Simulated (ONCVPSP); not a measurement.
## PBEsol ONCV dataset for calcium, scalar-relativistic all-electron reference.

ONCVPSP 4.0.1 input, shortened (lines: element, Z, core and valence counts, functional; n l f; lmax; l rc ep ncon nbas qcut; lloc lpopt rc5 dvloc0; l nproj debl; icmod fcfact rcfact), PBEsol, scalar-relativistic:

```
  Ca 20.00    4    3  -116133      upf
    1    0    2.00
    2    0    2.00
    2    1    6.00
    3    0    2.00
    3    1    6.00
    3    2    1.00
    4    0    1.00
    2
    0    2.60    0.00    4    9    3.20
    1    1.20    0.00    3    8    6.40
    2    2.30    0.00    4    9    7.60
    4    5    0.90    0.00
    0    2    3.10
    1    2    2.40
    2    2    2.10
    3    4.25    1.20
```

Q: Does the generator finish with these settings?

A: No. ONCVPSP 4.0.1 stopped with "optimize: ERROR ps0norm > uunorm, code will stop": the continuity conditions at rc already need more norm inside rc than the all-electron wave has, so norm conservation cannot be met. It happened in the s channel.

Run time: the ONCVPSP run behind this lasted 0.31 s of wall time on one thread (processor not recorded).
